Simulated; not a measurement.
Results of a calculation; reference values are marked as such.
All-electron atom: At2+ in [Hg] 6p3.

Code: a radial shooting solver on a logarithmic mesh with Libxc functionals. Model: Dirac Kohn-Sham, PBEsol, spin-unpolarised, spherical densities, finite nucleus; open shells are shared between the two j in proportion to 2j + 1; Fermi nuclear charge, rms radius 5.5391 fm.

Energy parts (eV):
| part | energy |
|---|---|
| total | -623480.17 |
| kinetic | 734969.33 |
| electron-nucleus | -1584032.80 |
| Hartree | 236711.63 |
| exchange-correlation | -11128.32 |

Orbitals (lengths in bohr, moments of r in powers of bohr; <r^-3> diverges for s and p1/2; r(90%) holds 90 % of the orbital's charge):
orbital	occ.	eigenvalue (eV)	<r^2>	<1/r>	<r^-3>	r(90%)	small-component weight
1s1/2	2	-95658.68	0.0003256	107.1	-	0.0281	1.06e-01
2s1/2	2	-17343.17	0.004858	26.66	-	0.100	2.46e-02
2p1/2	2	-16689.71	0.003396	26.63	-	0.0872	2.47e-02
2p3/2	4	-14091.38	0.004572	20.80	26560	0.0995	2.15e-02
3s1/2	2	-4245.249	0.03144	9.763	-	0.244	8.34e-03
3p1/2	2	-3946.927	0.02845	9.678	-	0.235	8.29e-03
3p3/2	4	-3361.259	0.03471	8.148	6366	0.259	7.35e-03
3d3/2	4	-2871.656	0.02633	8.050	1123	0.233	7.24e-03
3d5/2	6	-2748.441	0.02802	7.718	901.3	0.240	7.00e-03
4s1/2	2	-1013.934	0.1491	4.162	-	0.521	2.92e-03
4p1/2	2	-882.6675	0.1503	4.055	-	0.527	2.83e-03
4p3/2	4	-736.3083	0.1804	3.525	1600	0.577	2.46e-03
4d3/2	4	-522.5595	0.1848	3.334	259.0	0.595	2.26e-03
4d5/2	6	-495.2591	0.1949	3.218	202.8	0.611	2.17e-03
4f5/2	6	-216.6196	0.2044	2.906	46.54	0.653	1.81e-03
4f7/2	8	-210.1235	0.2102	2.862	43.94	0.662	1.78e-03
5s1/2	2	-204.7920	0.6975	1.771	-	1.12	8.37e-04
5p1/2	2	-157.7749	0.7835	1.654	-	1.20	7.49e-04
5p3/2	4	-127.8574	0.9528	1.459	323.6	1.32	6.31e-04
5d3/2	4	-60.8172	1.383	1.200	38.30	1.63	4.44e-04
5d5/2	6	-56.8696	1.476	1.157	29.37	1.68	4.18e-04
6s1/2	2	-37.1844	3.983	0.6890	-	2.70	1.63e-04
6p1/2	1	-25.9152	5.328	0.5901	-	3.15	1.21e-04
6p3/2	2	-22.1059	6.586	0.5234	40.53	3.50	9.79e-05

The highest occupied level is 6p3/2 at -22.106 eV. The electron density at the nucleus is 3.499e+06 e/bohr^3.

Time and hardware: the calculation behind this took 0.12 s on one thread (processor not recorded).
